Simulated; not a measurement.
# Energy profile

The step: CH₄BFOS ([CH3][O][B]([F])[SH]) → CH₄O ([CH3][OH]) + BSF (still joined by a long B–O bond); bonds formed: O2–H5; bonds broken: S4–H5; bonds weakened to dative contacts: B1–O2 (atoms numbered as in the saddle structure below).

B1  (-1.225, 0.617, 0.106)
O2  (-0.185, -0.242, -0.528)
C3  (0.957, -0.713, 0.203)
S4  (-1.351, 1.991, -0.936)
H5  (-0.162, 0.691, -1.217)
F6  (-1.728, 0.161, 1.233)
H7  (1.571, 0.133, 0.521)
H8  (1.524, -1.371, -0.452)
H9  (0.600, -1.265, 1.071)
(Å)

Electronic energies by CCSD(T) at an estimated basis limit (MP2 extrapolated from triple and quadruple zeta, plus CCSD(T) − MP2 in triple zeta), on PBE0-D4/def2-TZVP structures; CH$_{4}$BFOS, closed shell; no counterpoise correction. Computed with an electronic-structure code (basis: def2-TZVPP and def2-QZVPP); correlated methods freeze the cores. Extrapolation: Hartree–Fock as exp(−7.88 √X), correlation as X^−2.97.

**Question.** Give the profile in kJ/mol, counted from the start structure. (To be estimated.)

**Answer.** By the calculation:
```csv
point,kJ/mol
start structure,0.0
saddle,189.0
end structure,157.3
"separated: BSF (linked as [F][B][S]; B1, S4, F6; singlet) + CH$_{4}$O (linked as [CH3][OH]; O2, C3, H5, H7, H8, H9; singlet)",205.3
```

The T1 diagnostic stays at or below 0.016.

For scale, one of the runs: CCSD(T)/def2-TZVPP, 222 basis functions, launched by `dft run in.yaml --threads 4 --pin off --events-out ev --progress --plain --max-ram 9574MiB`. Hardware: 4 CPU threads of an Arm Neoverse V1, shared host. Wall time 100 s; peak host memory 3.6 GiB.
